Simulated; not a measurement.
Born–Oppenheimer molecular dynamics of C2H6STe (10 atoms, charge 0, multiplicity 1). It starts from a relaxed structure.

Theory: RHF/def2-SVP.

- ensemble: NVE (velocity Verlet)
- time step: 0.25 fs
- steps asked: 266
- starting velocities drawn for: 500 K
- seed: 816671

Frames 5 fs apart, positions in Å, forces in eV/Å.

Velocities at 0 fs (Å/ps):

```
C 4.04 1.60 2.02
C 3.47 8.81 -6.16
S 1.36 -1.91 1.89
Te -0.06 -0.48 -0.08
H -29.61 4.54 -31.59
H -24.64 -6.65 -8.16
H -19.74 -14.32 33.26
H -12.87 3.00 -18.70
H -46.38 -5.69 4.99
H 8.43 16.70 19.70
```

```xyz
10
Properties=species:S:1:pos:R:3:forces:R:3 time_fs=0 energy_less_start_eV=0.000 T=500
C -0.464 1.154 0.021 0.00 0.01 0.01
C -0.049 -0.311 -0.040 -0.01 0.00 0.00
S 1.556 -0.570 -0.866 0.01 -0.01 0.02
Te 0.054 -1.131 1.982 0.01 0.00 0.00
H 0.268 1.752 0.565 0.00 -0.01 0.00
H -0.541 1.563 -0.988 0.00 0.00 -0.01
H -1.437 1.266 0.503 -0.01 0.00 0.00
H -0.804 -0.900 -0.551 0.00 0.00 0.00
H 1.171 -0.203 -2.093 0.00 0.01 -0.02
H 0.330 -2.672 1.470 0.00 0.00 0.00
10
Properties=species:S:1:pos:R:3:forces:R:3 time_fs=5 energy_less_start_eV=0.186 T=320
C -0.466 1.157 0.026 -0.79 0.91 0.14
C -0.035 -0.275 -0.069 0.16 -1.10 1.21
S 1.561 -0.579 -0.858 -0.75 0.45 -0.99
Te 0.053 -1.132 1.981 -0.28 0.87 0.06
H 0.245 1.860 0.493 -0.08 -0.59 -0.12
H -0.665 1.522 -0.990 -0.01 0.10 0.21
H -1.418 1.194 0.597 0.49 0.22 -0.42
H -0.804 -0.840 -0.599 0.20 -0.01 0.19
H 0.987 -0.248 -2.043 0.91 -0.21 0.06
H 0.385 -2.648 1.544 0.15 -0.64 -0.33
10
Properties=species:S:1:pos:R:3:forces:R:3 time_fs=10 energy_less_start_eV=0.253 T=256
C -0.479 1.174 0.027 0.05 0.25 -0.07
C -0.018 -0.257 -0.075 -0.08 -0.88 1.34
S 1.562 -0.584 -0.857 -0.03 0.25 -0.15
Te 0.052 -1.133 1.981 0.03 -0.47 -0.38
H 0.248 1.882 0.433 0.03 -0.28 -0.05
H -0.792 1.509 -0.961 0.11 0.22 -0.10
H -1.360 1.171 0.652 -0.41 0.36 0.21
H -0.782 -0.800 -0.620 0.00 -0.30 0.16
H 0.985 -0.330 -2.013 0.48 0.03 -0.99
H 0.462 -2.722 1.555 -0.19 0.83 0.02
10
Properties=species:S:1:pos:R:3:forces:R:3 time_fs=15 energy_less_start_eV=0.143 T=361
C -0.497 1.192 0.027 -0.37 -0.09 0.70
C -0.003 -0.257 -0.056 -1.10 -0.45 0.16
S 1.562 -0.588 -0.858 0.26 0.33 -1.09
Te 0.051 -1.134 1.980 -0.09 0.43 -0.06
H 0.292 1.871 0.376 -0.29 -0.12 -0.08
H -0.884 1.537 -0.940 0.35 -0.08 0.06
H -1.367 1.228 0.729 0.73 0.17 -0.51
H -0.761 -0.826 -0.601 0.12 -0.06 0.34
H 1.117 -0.417 -2.139 0.36 -0.06 0.69
H 0.507 -2.652 1.557 0.04 -0.06 -0.22
10
Properties=species:S:1:pos:R:3:forces:R:3 time_fs=20 energy_less_start_eV=0.200 T=307
C -0.518 1.205 0.032 1.57 -0.29 0.02
C -0.007 -0.264 -0.032 -1.05 0.17 -0.43
S 1.565 -0.589 -0.866 1.11 0.10 0.61
Te 0.050 -1.135 1.979 -0.06 0.79 0.27
H 0.312 1.867 0.325 -0.30 -0.19 -0.15
H -0.907 1.554 -0.921 0.08 -0.16 -0.22
H -1.294 1.330 0.764 -0.56 -0.11 0.40
H -0.741 -0.885 -0.526 -0.28 0.03 -0.07
H 1.310 -0.508 -2.167 -0.68 0.20 -0.15
H 0.564 -2.592 1.509 0.19 -0.53 -0.27
10
Properties=species:S:1:pos:R:3:forces:R:3 time_fs=25 energy_less_start_eV=0.293 T=217
C -0.519 1.209 0.040 0.14 -0.20 0.37
C -0.031 -0.269 -0.015 -0.74 -0.07 -0.77
S 1.575 -0.590 -0.870 0.50 0.16 0.62
Te 0.049 -1.134 1.978 0.59 -0.65 -0.05
H 0.324 1.865 0.259 0.03 -0.06 0.10
H -0.907 1.530 -0.935 -0.08 -0.21 0.20
H -1.293 1.399 0.832 0.59 -0.42 -0.89
H -0.776 -0.928 -0.466 0.07 0.49 -0.17
H 1.363 -0.559 -2.195 -0.77 0.21 0.24
H 0.647 -2.617 1.413 -0.34 0.74 0.33
10
Properties=species:S:1:pos:R:3:forces:R:3 time_fs=30 energy_less_start_eV=0.206 T=301
C -0.510 1.205 0.047 1.74 -0.24 -0.94
C -0.066 -0.272 -0.011 0.60 0.16 -0.21
S 1.588 -0.589 -0.869 -0.89 0.27 0.24
Te 0.049 -1.134 1.978 0.14 0.20 0.26
H 0.360 1.869 0.227 -0.55 -0.45 0.01
H -0.924 1.469 -0.923 -0.10 0.19 -0.12
H -1.247 1.395 0.793 -0.73 0.01 0.66
H -0.826 -0.893 -0.462 -0.04 0.05 -0.43
H 1.243 -0.562 -2.176 -0.24 0.12 0.47
H 0.672 -2.518 1.377 0.06 -0.30 0.07
10
Properties=species:S:1:pos:R:3:forces:R:3 time_fs=35 energy_less_start_eV=0.242 T=267
C -0.485 1.193 0.040 -1.32 -0.03 0.21
C -0.091 -0.274 -0.013 0.93 -0.47 -0.26
S 1.595 -0.586 -0.867 -1.71 0.34 0.59
Te 0.049 -1.134 1.978 -0.18 0.36 0.18
H 0.362 1.841 0.215 0.16 0.18 0.16
H -0.952 1.445 -0.920 0.27 0.25 0.12
H -1.281 1.376 0.820 0.90 -0.15 -0.74
H -0.870 -0.840 -0.541 0.56 0.06 0.17
H 1.058 -0.536 -2.078 0.20 0.02 -0.45
H 0.708 -2.477 1.360 0.20 -0.56 0.02
10
Properties=species:S:1:pos:R:3:forces:R:3 time_fs=40 energy_less_start_eV=0.332 T=179
C -0.474 1.178 0.031 1.20 0.75 -0.44
C -0.095 -0.282 -0.018 1.68 -0.14 -0.08
S 1.589 -0.581 -0.860 -2.17 0.36 -0.38
Te 0.049 -1.133 1.978 0.23 -0.81 -0.39
H 0.395 1.846 0.236 -0.69 -0.59 -0.10
H -0.930 1.478 -0.910 0.16 0.11 -0.22
H -1.212 1.341 0.776 -0.86 0.30 0.89
H -0.830 -0.801 -0.612 -0.09 -0.54 0.17
H 0.934 -0.505 -2.044 0.93 -0.07 0.07
H 0.774 -2.536 1.361 -0.39 0.64 0.49
10
Properties=species:S:1:pos:R:3:forces:R:3 time_fs=45 energy_less_start_eV=0.195 T=312
C -0.458 1.173 0.019 -1.32 0.31 1.08
C -0.068 -0.294 -0.025 0.48 -0.36 -0.58
S 1.569 -0.573 -0.856 -0.66 0.14 0.41
Te 0.050 -1.133 1.978 -0.29 0.30 0.14
H 0.380 1.800 0.266 0.48 0.22 0.15
H -0.867 1.530 -0.933 0.07 -0.22 0.10
H -1.236 1.350 0.822 0.66 -0.14 -1.07
H -0.791 -0.861 -0.628 0.17 0.09 0.62
H 0.993 -0.486 -2.037 0.25 0.02 -0.79
H 0.772 -2.493 1.455 0.15 -0.37 -0.05
10
Properties=species:S:1:pos:R:3:forces:R:3 time_fs=50 energy_less_start_eV=0.151 T=354
C -0.455 1.172 0.020 2.28 0.11 -0.33
C -0.029 -0.309 -0.041 -0.55 0.43 0.21
S 1.543 -0.564 -0.850 0.71 -0.12 -1.01
Te 0.049 -1.133 1.977 -0.09 0.40 0.33
H 0.439 1.787 0.317 -0.96 -0.60 -0.28
H -0.788 1.541 -0.949 -0.05 -0.14 -0.11
H -1.211 1.351 0.736 -1.17 0.15 0.81
H -0.751 -0.936 -0.539 -0.41 0.06 -0.16
H 1.135 -0.465 -2.147 0.10 0.02 0.70
H 0.794 -2.516 1.549 0.14 -0.31 -0.15
10
Properties=species:S:1:pos:R:3:forces:R:3 time_fs=55 energy_less_start_eV=0.306 T=205
C -0.432 1.169 0.020 -1.53 -0.89 0.34
C -0.004 -0.319 -0.054 -2.45 0.15 0.44
S 1.522 -0.556 -0.850 2.59 -0.58 -0.28
Te 0.049 -1.133 1.978 0.60 -0.57 0.19
H 0.411 1.727 0.355 0.56 0.68 0.34
H -0.715 1.520 -0.978 0.05 -0.02 0.11
H -1.314 1.356 0.712 1.08 -0.34 -0.86
H -0.776 -0.976 -0.474 0.21 0.63 -0.23
H 1.283 -0.436 -2.153 -0.68 0.17 -0.11
H 0.838 -2.591 1.611 -0.43 0.77 0.05
```

Of the whole run (66 fs, mean temperature of the second half 245 K): The conserved energy stayed within 0.099 meV per atom of its start (net change 0.024 meV per atom), so the integration is sound. Over the second half the temperature averaged 0.49 of the 500 K drawn at the start: a run that starts near a minimum puts about half its kinetic energy into the potential. A run of 0.067 ps of so small a system gives no equilibrium averages.

The run took 12 min on 2 threads of Arm Neoverse N1, on a shared host, peak memory 0.23 GiB.
